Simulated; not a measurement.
Consider the hydrogenolysis of the Si–O bond: `CN([SiH3])[SiH2]O` + H₂ → `CN([SiH3])[SiH3]` + H₂O.

Program: an electronic-structure code. Geometries: PBE0-D4/def2-TZVP. ΔE: electronic, gas phase. CBS: MP2 limit from def2 TZ/QZ plus the TZ coupled-cluster correction, frozen cores. This one scheme is used for every species. DFT in def2-TZVPP. B3LYP here is the variant with VWN-RPA as its local correlation; programs differ in this. Each species was taken in one conformer, which may not be the lowest.

`CN([SiH3])[SiH2]O`:

Cartesian coordinates in Å:
```
C 0.008 0.801 -1.347
N -0.251 0.018 -0.141
Si -1.467 0.641 0.921
Si 0.770 -1.311 0.237
O 2.157 -0.949 1.050
H 0.605 0.224 -2.059
H 0.546 1.732 -1.133
H -0.928 1.066 -1.851
H -2.761 0.757 0.192
H -1.603 -0.284 2.072
H -1.119 2.004 1.414
H 0.039 -2.215 1.148
H 1.128 -1.939 -1.065
H 2.875 -0.545 0.562
```

H₂:

Cartesian coordinates in Å:
```
H 0.189 -0.249 0.204
H -0.189 0.249 -0.204
```

`CN([SiH3])[SiH3]`:

Cartesian coordinates in Å:
```
C 1.337 0.540 -0.431
N 0.059 -0.050 -0.038
Si -1.239 0.081 -1.167
Si -0.070 -0.619 1.586
H 2.169 0.032 0.068
H 1.499 0.434 -1.508
H 1.399 1.606 -0.184
H -2.402 -0.673 -0.640
H -0.810 -0.473 -2.482
H -1.643 1.497 -1.405
H 1.035 -1.579 1.864
H -1.387 -1.281 1.752
H 0.052 0.483 2.585
```

H₂O:

```xyz
3

O     0.193    0.064    0.332
H    -0.744    0.190    0.167
H     0.551   -0.255   -0.499
```

| level | ΔE (kJ/mol) | difference from CCSD(T)/CBS |
| --- | --- | --- |
| PBE-D4 | 82.7 | -3.2 |
| r2SCAN-D4 | 91.7 | 5.8 |
| ωB97M-V | 88.7 | 2.8 |
| B2PLYP | 87.2 | 1.3 |
| PBE | 79.6 | -6.3 |
| B3LYP | 82.7 | -3.2 |
| MP2/def2-TZVPP | 91.8 | 5.9 |
| CCSD(T)/def2-TZVPP | 85.7 | -0.2 |
| HF/def2-QZVPP | 78.6 | -7.3 |
| HF/CBS(def2) | 78.6 | -7.3 |
| CCSD(T)/CBS | 85.9 | 0 |

Largest T1 diagnostic among the species: 0.011.

In def2-TZVPP, CCSD(T) changes the Hartree–Fock value by +7.6 kJ/mol (the triples alone add +2.8 kJ/mol) and MP2 changes it by +13.7 kJ/mol. The D4 term adds +4.9 kJ/mol with B3LYP and +2.8 kJ/mol with PBE0; it sums over pairs of atoms, weighted by their polarisabilities, and B3LYP, whose exchange is more repulsive, gets the larger term.

CCSD(T)/CBS has its own doubt, a few kJ/mol and more with outer-core shells, so smaller differences from it don't rank the levels.

Wall-clock times of runs on species here (2 to 14 atoms): B97M-V/def2-TZVPP single point (3 runs), 0.15 to 7 s each on 2 to 4 threads; PBE-D4/def2-TZVPP single point (4 runs), 0.1 to 7 s each on 2 to 4 threads, plus one NVIDIA H100 GPU for one of the runs; wB97M-V/def2-TZVPP single point (4 runs), 0.15 to 11 s each on 2 to 4 threads, plus one NVIDIA H100 GPU for one of the runs; MP2/def2-QZVPP single point (2 runs), 13 to 26 s each on 2 to 4 threads, plus one NVIDIA H100 GPU for one of the runs. They ran on AMD EPYC 7R13 or Intel Xeon Platinum 8488C (where recorded). Some hosts and some GPUs were shared, and the program was a development build.
